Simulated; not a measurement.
Someone proposes this structure and relaxes it. F2H2OSi2, drawn as O[Si](F)(F)[SiH].

```xyz
7

O     -1.4237    -1.0008    -0.4169
Si     1.8046    -0.7807    -0.3070
F     -0.3775     0.4885     1.6840
F     -0.3616     1.5283    -0.8663
Si    -0.2087     0.1190     0.0472
H     -2.2774    -0.5343    -0.2320
H      2.8443     0.1798     0.0911
```
Charge 0, spin multiplicity 1.

Problem. Where does a relaxation with PBE0/def2-TZVP, restricted take it?

Solution. After 8 energy evaluations the energy has fallen by 78.7 kJ/mol and the intended bonds are there. The end point (Cs): very flat minimum (lowest mode 18 cm⁻¹; its symmetry is not resolved).

Final geometry:
```xyz
7

O     -1.4094    -0.8713    -0.3640
Si     1.9251    -0.9604    -0.3795
F     -0.3174     0.5131     1.5768
F     -0.3027     1.4706    -0.7718
Si    -0.1690     0.1010     0.0401
H     -2.3113    -0.5648    -0.2447
H      2.5845     0.3116     0.1432
```

Another start of this set ends 112.0 kJ/mol lower at this level (F[Si]1(F)O[SiH2]1; Cs). Bonds are judged by distance (1.2 times the sum of covalent radii, 1.32 for bridging hydrogen, 1.5 where pieces are held stiffly; atoms across a flat four-ring of two O, N, S or halogen bridges, and doubly bridged s-block atoms, are not joined).
